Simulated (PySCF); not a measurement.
C₄H₇FO₃Si.
Atom-mapped SMILES: `[O:1]=[C:2]([OH:3])[C@@H:4]1[CH2:5][CH2:6][O:7][Si@H:8]1[F:9]`

Cartesian coordinates in Å at the GFN2-xTB level; atoms count from 1:
```xyz
16
C4H7FO3Si angstrom
O      1.6172   -1.4348   -0.5094
C      1.2683   -0.8805    0.5008
O      2.0933   -0.7259    1.5513
C     -0.0639   -0.2629    0.7434
C     -1.1065   -0.7419   -0.2730
C     -1.0046    0.1751   -1.4944
O     -0.7657    1.5037   -1.0543
Si     0.0228    1.6148    0.3512
F     -0.8591    2.4676    1.3902
H      2.9581   -1.1195    1.3563
H     -0.3538   -0.4625    1.7738
H     -0.9314   -1.7767   -0.5665
H     -2.1012   -0.6524    0.1644
H     -0.1699   -0.1347   -2.1286
H     -1.9238    0.1858   -2.0825
H      1.3126    2.2538    0.2659
```

Probes without a nucleus sit at each ring's centroid and 1 Å off its mean plane on both sides; NICS is minus the shielding there, NICSzz its component along the normal. Level: GIAO PBE0/pcSseg-1 (PySCF, non-relativistic, gas phase) on the GFN2-xTB geometry, one conformer.

Ring bond lengths (Å), with Mayer bond orders in brackets: C4–C5 1.533 (1.02), C5–C6 1.531 (1.02), C6–O7 1.420 (0.86), O7–Si8 1.615 (1.06), Si8–C4 1.920 (0.78).

Question: Give the NICS values of each ring in ppm.

Answer: 
```tsv
ring	type	NICS(0)	NICS(1), two faces	NICS(1)zz, two faces	rms pucker (Å)	centre to ring atoms, mean (Å)
C4–C5–C6–O7–Si8	5-membered ring with O and Si; formal bonds all single	-5.9	-3.3 / -3.0	-3.5 / -4.0	0.15	1.35
```

Question: What can be read from them?

Answer: 
- C4–C5–C6–O7–Si8: mean NICS(1)zz -3.8 ppm, shielded. C4, C5, C6, Si8 have four or more neighbours, so the value isn't read as a sign of a π ring current.

Question: What is the mean of the two in-plane components of NICS at the first NICS(1) probe listed for ring C4–C5–C6–O7–Si8, 1 Å off the ring?

Answer: The isotropic value is a third of the trace: (3 × -3.3 − (-3.5))/2 = -3.2 ppm.

Question: List the ring angles and the Hirshfeld charges of the ring atoms.

Answer: 
- C4–C5–C6–O7–Si8: C4 101.6° (-0.126 e), C5 107.3° (-0.073 e), C6 108.9° (+0.010 e), O7 114.6° (-0.235 e), Si8 95.1° (+0.497 e); sum 527.4° against 540° for a flat convex ring.

The run took 51 s of wall time on one thread, Arm Neoverse V1 (aarch64), no GPU, shared host, and the process peaked at 0.86 GiB of memory. This is the whole shielding run at PBE0/pcSseg-1, SCF included.
